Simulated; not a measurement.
## What each rung costs, and what it gives

Saddle point of C2H8OSi, closed shell (C₂H₈OSi (C[SiH](C)O) → C₂H₆Si (C=[SiH]C) + H₂O; bonds formed: O2–H4; bonds broken: Si1–O2, C3–H4), PBE0-D4/def2-TZVP structure:

```
12
angstrom
Si -0.3639 0.2183 -0.4898
O 0.4566 1.5201 0.7384
C 1.1610 -0.0332 -1.2964
H 1.2715 1.1904 0.1731
H -1.3940 1.1282 -1.0464
C -1.0809 -0.9972 0.7292
H 0.5676 1.2734 1.6665
H 1.3596 0.4396 -2.2535
H 1.7203 -0.9507 -1.1347
H -1.7314 -0.5155 1.4633
H -0.2883 -1.5341 1.2568
H -1.6781 -1.7394 0.1936
```

Barriers are electronic and count from the start structure reached by relaxing down the imaginary mode.

Computed with an electronic-structure code (basis: as named in each row); correlated methods freeze the cores. B3LYP uses VWN-RPA correlation. Extrapolation: Hartree–Fock as exp(−7.88 √X), correlation as X^−2.97.

Times are rough, for one single point on 4 threads of a shared host (AMD EPYC).

The estimate by CCSD(T) at an estimated basis limit (MP2 extrapolated from triple and quadruple zeta, plus CCSD(T) − MP2 in triple zeta) is 75.69 kcal/mol.

```
      method       basis  time (s)  barrier (kcal/mol)  method less estimate
          HF      STO-3G   under 1              115.39                 39.70
      PBE-D4      STO-3G         1               76.56                  0.87
       SPW92    def2-SVP         1               62.70                -12.99
    B3LYP-D4       6-31G         2               68.08                 -7.61
      PBE-D4    def2-SVP         2               65.97                 -9.72
     PBE0-D4    def2-SVP         2               71.22                 -4.47
       SPW92  def2-TZVPP         4               64.78                -10.91
      PBE-D4  def2-TZVPP         6               67.98                 -7.71
     BLYP-D4  def2-TZVPP         6               70.23                 -5.45
    BHLYP-D4  def2-TZVPP         6               80.08                  4.39
CAM-B3LYP-D4  def2-TZVPP         7               76.42                  0.73
    B3LYP-D4  def2-TZVPP         7               74.32                 -1.37
     wB97M-V    def2-SVP         8               71.97                 -3.72
   r2SCAN-D4  def2-TZVPP         8               73.54                 -2.15
     PBE0-D4  def2-TZVPP         8               73.16                 -2.52
  r2SCAN0-D4  def2-TZVPP         8               76.38                  0.69
     CCSD(T)    def2-SVP        10               75.80                  0.11
    PBE-QIDH  def2-TZVPP        13               76.55                  0.86
  RPA on PBE  def2-TZVPP        13               75.21                 -0.48
     wB97X-V  def2-TZVPP        14               76.97                  1.28
      B2PLYP  def2-TZVPP        14               75.42                 -0.27
      B97M-V  def2-TZVPP        15               75.59                 -0.10
     wB97M-V  def2-TZVPP        15               74.26                 -1.43
         MP2  def2-QZVPP        49               75.22                 -0.47
     CCSD(T)  def2-TZVPP       200               75.83                  0.14
```

All methods are single points on the PBE0-D4 structures.

T1 diagnostic: at most 0.013.
